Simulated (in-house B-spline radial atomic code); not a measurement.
Ionisation energies along the 76-electron series, configuration [Xe] 4f14 5d8, as differences of self-consistent energies. Dirac energy differences include first-order Breit, QED and recoil terms. NIST's values go from ground level to ground level; the uncertainty of those that are theory runs from under 0.1 % in few-electron ions to several per cent in heavy many-electron ones. Computed with a B-spline radial code for spherical atoms: Dirac-Hartree-Fock, average of the configuration, finite nuclei.

```
  ion  configuration after  ionisation energy (eV)  IE/(q+1)² (eV)  Breit and QED recoil part (eV)  tabulated value (eV)    tabulated kind  computed minus tabulated (eV)
Es23+        [Xe] 4f14 5d7                   646.2          1.1219                        -0.32149                   638  tabulated theory                            8.2
Fm24+        [Xe] 4f14 5d7                       ?               ?                               ?                     ?  tabulated theory                              ?
Md25+        [Xe] 4f14 5d7                   733.0          1.0843                        -0.38852                   723  tabulated theory                           10.0
No26+        [Xe] 4f14 5d7                   778.1          1.0674                        -0.42471                   768  tabulated theory                           10.1
Lr27+        [Xe] 4f14 5d7                   824.5          1.0516                        -0.46275                   814  tabulated theory                           10.5
Rf28+        [Xe] 4f14 5d7                   871.9          1.0368                        -0.50265                   860  tabulated theory                           11.9
Db29+        [Xe] 4f14 5d7                       ?               ?                               ?                     ?  tabulated theory                              ?
Sg30+        [Xe] 4f14 5d7                       ?               ?                               ?                     ?  tabulated theory                              ?
Bh31+        [Xe] 4f14 5d7                  1021.3          0.9974                        -0.63399                  1008  tabulated theory                           13.3
Hs32+        [Xe] 4f14 5d7                  1073.5         0.98573                        -0.68179                  1060  tabulated theory                           13.5
Mt33+        [Xe] 4f14 5d7                  1126.7          0.9747                        -0.73169                  1112  tabulated theory                           14.7
```

Question: Fill in the row of Fm24+.

Answer: ionisation energy (eV): 689.0; IE/(q+1)² (eV): 1.1024; Breit and QED recoil part (eV): -0.35413; tabulated value (eV): 680; computed minus tabulated (eV): 9.0.

Question: Fill in the row of Db29+.

Answer: ionisation energy (eV): 920.6; IE/(q+1)² (eV): 1.0229; Breit and QED recoil part (eV): -0.54446; tabulated value (eV): 908; computed minus tabulated (eV): 12.6.

Question: Fill in the row of Sg30+.

Answer: ionisation energy (eV): 970.4; IE/(q+1)² (eV): 1.0098; Breit and QED recoil part (eV): -0.58823; tabulated value (eV): 958; computed minus tabulated (eV): 12.4.

Where a p, d or f electron is removed, the computed value is a mean over both j, so it misses the tabulated one by a part of the spin-orbit splitting; averaging over terms and missing correlation add to the gap, relatively most at low charge.

Cost: 22 timed runs behind this took 0.75 to 2 s of wall time each (median 1.2 s), on one thread (processor not recorded).
